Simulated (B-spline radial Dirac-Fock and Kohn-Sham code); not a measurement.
How the levels of seaborgium move as electrons are removed

Level of theory: ΔSCF Dirac-Fock with Breit, self-energy and vacuum polarisation, finite nucleus, configuration average; a radial finite-basis atomic code. Each ion is free and in its tabulated ground configuration. The model has no electron correlation.

Reference: Sg⁷⁴⁺, [Ar] 3d10 4s2 4p2, with K 170003.2 eV, L1 37987.0 eV, M3 11189.2 eV, M4 10540.0 eV, M5 10175.7 eV, Kα1 (K-L3) 140931.1 eV, Kβ1 (K-M3) 158814.0 eV. Shifts from it, in eV (a dash: the subshell is empty, belongs to an open shell averaged over j, or its hole state is left out as unreliable):

```
  ion      configuration       K      L1      M3      M4      M5     Kα1      Kβ1
Sg⁷⁵⁺  [Ar] 3d10 4s2 4p1  +157.8  +140.0  +118.2  +122.8  +121.7  +19.67   +39.63
Sg⁷⁶⁺      [Ar] 3d10 4s2  +316.9  +281.0  +237.0  +246.4  +244.2  +39.64   +79.85
Sg⁷⁷⁺      [Ar] 3d10 4s1  +477.3  +421.6  +361.4  +375.2  +371.7  +55.55  +115.87
Sg⁷⁸⁺          [Ar] 3d10  +646.2  +568.2  +486.4  +504.7  +500.0  +79.10  +159.79
Sg⁷⁹⁺           [Ar] 3d9  +912.8  +826.8  +673.4       –       –  +89.55  +239.34
```

Over this range K (1s) moves by +912.8 eV and Kα1 by +89.6 eV: a line is a difference of two levels that shift in the same direction.

Values without a named source are computed, but for edge energies of neutral atoms, which are taken from tables.
